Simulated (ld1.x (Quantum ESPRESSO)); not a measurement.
## hafnium (Hf): excitation energies, all-electron against ultrasoft

- Element: Hf (Z = 72)
- Generator: ld1.x (Quantum ESPRESSO) 7.5
- Type: ultrasoft
- Functional: revPBE
- Relativity: scalar-relativistic
- Frozen core: [Xe] 4f14
- Valence charge: 4
- Reference configuration: 5d2 6s2 6p0
- Partial waves: 6s (bound): rcut 2.60, rcutus 3.00 bohr; 6s channel at 3.75 Ry: rcut 2.60, rcutus 3.00 bohr; 6p (bound, empty): rcut 2.70, rcutus 3.55 bohr; 6p channel at 0.95 Ry: rcut 2.70, rcutus 3.55 bohr; 5d (bound): rcut 1.55, rcutus 2.00 bohr; 5d channel at 0.75 Ry: rcut 1.55, rcutus 2.00 bohr
- Local potential: all-electron potential smoothed inside 1.80 bohr (lloc = -1)
- Core correction: a·sin(br)/r model core, default radius (core density twice the valence density)
- Augmentation charge: PSQ, inside the norm-conserving radii

Energies are relative to the spin-unpolarised reference configuration 5d2 6s2 6p0; without spin polarisation the order of configurations can differ from experiment. Not all tests gave a result: test run stopped at test 4 of 7 (negative rho).

| valence configuration | charge | ΔE all-electron (eV) | error AE − PS (meV) |
| --- | --- | --- | --- |
| 5d2 6s1 6p0 | +1 | 7.903 | -4.7 |
| 5d2 6s0 6p0 | +2 | 21.935 | -31 |
| 5d1 6s0 6p0 | +3 | 43.610 | -313 |

Levels in the configuration 5d2 6s1 6p0:

```
level  all-electron (eV)  pseudo (eV)
   5d             -9.124       -9.134
   6s            -10.868      -10.874
```

Note: ghost states, extra bound levels that the all-electron valence spectrum of the same l lacks: s at -81.0 eV, p at -7.4 eV. A true bound ghost makes a file unfit for plane-wave use.

Timing: the run behind this took 1.6 s of wall time on one thread (processor not recorded).
